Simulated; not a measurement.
The numbers below are computed, except where a source is named.
Species: the actinium ion Ac25+. Configuration: [Kr] 4d10 4f14 5s2 5p2.

Level of theory: Dirac Kohn-Sham, PBEsol, spin-unpolarised, spherical densities, point nucleus; open shells are shared between the two j in proportion to 2j + 1 (a radial shooting solver on a logarithmic mesh with Libxc functionals).

Energy parts (hartree):
| part | energy |
|---|---|
| total | -25525.0637 |
| kinetic | 30827.5309 |
| electron-nucleus | -63978.0641 |
| Hartree | 8045.2115 |
| exchange-correlation | -419.7420 |

Orbitals (lengths in bohr, moments of r in powers of bohr; r(max) is where P^2 peaks):
orbital      occ.  eigenvalue (hartree)      <r^2>  <1/r>    r(max)
1s1/2           2             -3950.861  0.0002869  116.0  0.008603
2s1/2           2             -747.7759   0.004250  29.11   0.05100
2p1/2           2             -721.1282   0.002949  29.01   0.03671
2p3/2           4             -601.6252   0.004118  21.93   0.04526
3s1/2           2             -203.5241    0.02744  10.63    0.1437
3p1/2           2             -191.4618    0.02474  10.53    0.1333
3p3/2           4             -164.1094    0.03089  8.660    0.1503
3d3/2           4             -144.8517    0.02326  8.566    0.1158
3d5/2           6             -139.1984    0.02490  8.176    0.1204
4s1/2           2             -67.17395     0.1272  4.572    0.3199
4p1/2           2             -61.78751     0.1272  4.463    0.3160
4p3/2           4             -54.66955     0.1544  3.823    0.3492
4d3/2           4             -46.02918     0.1538  3.650    0.3370
4d5/2           6             -44.69185     0.1623  3.516    0.3466
4f5/2           6             -33.35458     0.1541  3.259    0.2956
4f7/2           8             -33.00724     0.1580  3.210    0.2997
5s1/2           2             -30.01805     0.4883  2.178    0.6481
5p1/2    0.666667             -27.80185     0.5158  2.096    0.6629
5p3/2     1.33333             -25.71948     0.5989  1.885    0.7196

The highest occupied level is 5p3/2 at -699.86 eV. For comparison, the ionisation energy in NIST's Atomic Spectra Database is 780 eV (theoretical). In exact Kohn-Sham theory the highest level is minus the ionisation energy, but local and semilocal functionals leave it too shallow, through self-interaction and a potential that decays too fast; potentials with the right tail come closer.

Beside tabulated values, note that spin-unpolarised runs miss the spin-polarisation part of the exchange energy of open shells.

The calculation behind this needed 0.2 s on one thread (processor not recorded).
